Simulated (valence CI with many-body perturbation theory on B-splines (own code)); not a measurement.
Which ion has this spectrum?

A relativistic CI+MBPT calculation for an atom or ion with 81 electrons gives these levels (cm⁻¹):

```tsv
J	Parity	E	g
9/2	odd	0.0	0.80
7/2	even	21851	0.70
3/2	odd	24143	0.78
9/2	even	30669	0.98
3/2	even	36915	0.50
5/2	odd	38222	0.79
5/2	even	43612	1.05
11/2	odd	45544	0.98
9/2	odd	59596	1.00
13/2	odd	66997	1.02
5/2	odd	67397	1.00
3/2	odd	67894	1.31
7/2	odd	69743	1.00
5/2	odd	71704	0.82
```

The energies are calculated, and their last digits are not significant.

(1) Which is it?
A. Hs27+
B. Ds29+
C. Mt28+
D. Bh26+

Results:

(1) A. Hs27+, ground level (5f5/2^3) J=9/2.

Timing: the calculation behind this took 3.3 min of wall time on one thread of Arm Neoverse N1. The host was shared, so the time is rough.
